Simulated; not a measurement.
Reaction (silylene formation by 1,1-elimination): `C[Si](F)(Cl)Br` → `Cl[Si]Br` + `CF`

Gas-phase electronic energies from the program, PBE0-D4/def2-TZVP geometries. CCSD(T)/CBS is the MP2 limit (def2-TZVPP, def2-QZVPP) plus CCSD(T) − MP2 in def2-TZVPP, frozen cores. This one scheme is used for every species. DFT in def2-TZVPP. HSE06 is defined as in plane-wave codes. For Br outer-core shells are correlated without core-valence functions, which leaves a few kJ/mol of doubt a bond. Scalar relativity is left out up to krypton.

```tsv
level	ΔE (kcal/mol)
PBE-D4	88.4
B97M-V	95.4
BHLYP-D4	95.5
PBE	85.8
HSE06	91.5
HF/def2-QZVPP	92.1
MP2/def2-QZVPP	101.1
CCSD/CBS(def2)	95.8
```

(1) What does CCSD(T)/CBS give? (An estimate is asked.)

Largest T1 diagnostic among the species: 0.011.

## Answers

(1) The calculation gave: +95.7 kcal/mol. The listed levels differ from it by -7.3, -0.3, -0.2, -9.9, -4.2, -3.6, 5.4, 0.1 kcal/mol.

In def2-TZVPP, CCSD(T) changes the Hartree–Fock value by +2.2 kcal/mol (the triples alone add −0.1 kcal/mol) and MP2 changes it by +8.3 kcal/mol. Leaving LDA and LC-ωPBE aside and taking each functional with its dispersion term where it has one, the values, not all of them listed here, spread over 15.1 kcal/mol, from BLYP-D4 to r2SCAN0-D4. LDA lies +10.0 kcal/mol from PBE without D4.

CCSD(T)/CBS has its own doubt, a few kJ/mol and more with outer-core shells, so smaller differences from it don't rank the levels.

Wall-clock times of runs on species here (3 to 8 atoms): BLYP-D4/def2-TZVPP single point (3 runs), 0.55 to 2.2 s each; PBE0-D4/def2-TZVPP single point (3 runs), 0.55 to 3.9 s each; CCSD(T)/def2-TZVPP single point (3 runs), 1.5 s to 3.4 min each; CCSD(T)/def2-QZVPP single point (2 runs), 16 to 28 s each. They ran on 2 to 4 threads of Arm Neoverse V1 (where recorded). Some hosts were shared, so the times are rough. The program was a development build.
